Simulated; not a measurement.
All-electron atom: Md4+ in [Hg] 5f11 6p4 6f2 (not the ground configuration). Method: non-relativistic Kohn-Sham, SCAN, spin-polarised, spherical densities, point nucleus; open shells are filled with parallel spins first (spin-orbit coupling, left out, can overturn this in heavy ions); meta-GGA in the generalised Kohn-Sham scheme; relativity is left out, which matters for an element this heavy; computed with a radial shooting solver on a logarithmic mesh with Libxc functionals.

Normalised radial functions P(r) = r R(r), r in bohr:

r            6s up
0.0007957   0.0296
0.001096    0.0395
0.001497    0.0518
0.002045    0.0667
0.002816    0.0845
0.003848    0.1027
0.005299    0.1191
0.007239    0.1268
0.009968    0.1168
0.01362     0.0787
0.01861     0.0051
0.02562    -0.0984
0.035      -0.1866
0.0482     -0.1873
0.06585    -0.0400
0.09069     0.1981
0.1239      0.2739
0.1693      0.0007
0.2331     -0.3657
0.3184     -0.2212
0.4385      0.3860
0.5991      0.5027
0.825      -0.2309
1.127      -0.9502
1.54       -0.9364
2.121      -0.4611
2.897      -0.1157
3.99       -0.0121
5.45       -0.0004
7.506      0.0000
10.25      0.0000

6s up: eigenvalue -94.664 eV, 5 radial nodes at r = 0.0189, 0.0696, 0.169, 0.360, 0.761 bohr, <r> = 1.41 bohr, 90 % of the charge inside 1.98 bohr.

Empty levels of this run are not shown, since the potential may be unsettled where no density lies.

The run behind this took 0.25 s (wall time) on one thread (processor not recorded).
